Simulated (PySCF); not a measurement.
## Curvature of the energy in the electron number along the halogens, charge +2

Calculated with PySCF 2.14, in aug-cc-pVTZ, non-relativistic, aug-cc-pV(T+d)Z, non-relativistic, aug-cc-pVTZ-PP with ECP10MDF, ECP, aug-cc-pVTZ-DK3, spin-free X2C, aug-cc-pVTZ-PP with ECP60MDF, ECP: one orbital is emptied in steps, and each cell gives the departure of E from the straight line at half an electron, in eV (from a cubic fit). The exact functional gives zero.

```json
{"species": "F²⁺", "orbital": "2p alpha", "LDA": "-2.92", "PBE": "-2.82", "r2SCAN": "-2.54", "PBE0": "-2.02", "BHandHLYP": "-1.22", "LC-wPBE": "-1.43", "wB97X": "-1.39", "UHF": "0.39"}
{"species": "Cl²⁺", "orbital": "3p alpha", "LDA": "-1.66", "PBE": "-1.61", "r2SCAN": "-1.48", "PBE0": "-1.17", "BHandHLYP": "-0.74", "LC-wPBE": "-0.43", "wB97X": "-0.51", "UHF": "0.18"}
{"species": "Br²⁺", "orbital": "4p alpha", "LDA": "-1.46", "PBE": "-1.41", "r2SCAN": "-1.32", "PBE0": "-1.03", "BHandHLYP": "-0.67", "LC-wPBE": "-0.29", "wB97X": "-0.38", "UHF": "0.13"}
{"species": "I²⁺", "orbital": "5p alpha", "LDA": "-1.24", "PBE": "-1.20", "r2SCAN": "-1.12", "PBE0": "-0.87", "BHandHLYP": "-0.57", "LC-wPBE": "-0.17", "wB97X": "-0.26", "UHF": "0.11"}
{"species": "At²⁺", "orbital": "6p alpha", "LDA": "-1.17", "PBE": "-1.14", "r2SCAN": "-1.05", "PBE0": "-0.83", "BHandHLYP": "-0.55", "LC-wPBE": "-0.14", "wB97X": "-0.23", "UHF": "0.10"}
```

**Question.** How does the mean departure depend on the functional?

**Answer.** LDA -1.69 eV; PBE -1.64 eV; r2SCAN -1.50 eV; PBE0 -1.18 eV; BHandHLYP -0.75 eV; LC-wPBE -0.49 eV; wB97X -0.55 eV; UHF 0.18 eV. Semilocal functionals are convex (delocalisation error), Hartree-Fock is concave or straight, and exact exchange removes curvature roughly in proportion to its share, so among the functionals the range-separated hybrids usually come closest to zero.

No spin-orbit coupling is included.

Cost: 32 of the runs behind this (PySCF) needed 0.17 to 9 s of wall time each (median 2.3 s), on one thread of Arm Neoverse N1 or Arm Neoverse V2. The hosts were shared, so the times are rough.
